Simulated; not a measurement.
Isoelectronic series with 56 electrons, all held in the configuration [Xe] 6s2, which need not be the ground one along the series. Method: scalar-relativistic Kohn-Sham, BLYP, spin-polarised, spherical densities, finite nucleus; Fermi nuclear charge, rms radius of each element as measured or else 0.836 A^(1/3) + 0.57 fm; computed with a radial shooting solver on a logarithmic mesh with Libxc functionals. Total energies (hartree) and orbital eigenvalues (eV):

[
 {"ion": "Ba", "E (hartree)": "-8135.9476", "6s": "-3.0709", "5p": "-18.4548"},
 {"ion": "Pm5+", "E (hartree)": "-10012.5146", "6s": "-46.1221", "5p": "-92.5882"},
 {"ion": "Dy10+", "E (hartree)": "-12115.8677", "6s": "-115.3619", "5p": "-201.7611"},
 {"ion": "Lu15+", "E (hartree)": "-14454.0059", "6s": "-207.8086", "5p": "-342.3559"},
 {"ion": "Os20+", "E (hartree)": "-17036.9236", "6s": "-322.9356", "5p": "-513.5077"},
 {"ion": "Tl25+", "E (hartree)": "-19876.5895", "6s": "-460.9003", "5p": "-715.0501"},
 {"ion": "Rn30+", "E (hartree)": "-22987.1332", "6s": "-622.2277", "5p": "-947.1338"},
 {"ion": "Pa35+", "E (hartree)": "-26386.8538", "6s": "-807.7547", "5p": "-1210.091"},
 {"ion": "Cm40+", "E (hartree)": "-30096.2462", "6s": "-1018.576", "5p": "-1504.391"},
 {"ion": "Md45+", "E (hartree)": "-34142.1784", "6s": "-1256.137", "5p": "-1830.604"},
 {"ion": "Sg50+", "E (hartree)": "-38557.3884", "6s": "-1522.263", "5p": "-2189.395"},
 {"ion": "Rg55+", "E (hartree)": "-43383.1181", "6s": "-1819.260", "5p": "-2581.520"},
 {"ion": "Lv60+", "E (hartree)": "-48673.1570", "6s": "-2150.084", "5p": "-3007.816"}
]

Cost: 13 timed runs behind this took 0.19 to 0.3 s of wall time each (median 0.25 s), on one thread (processor not recorded).
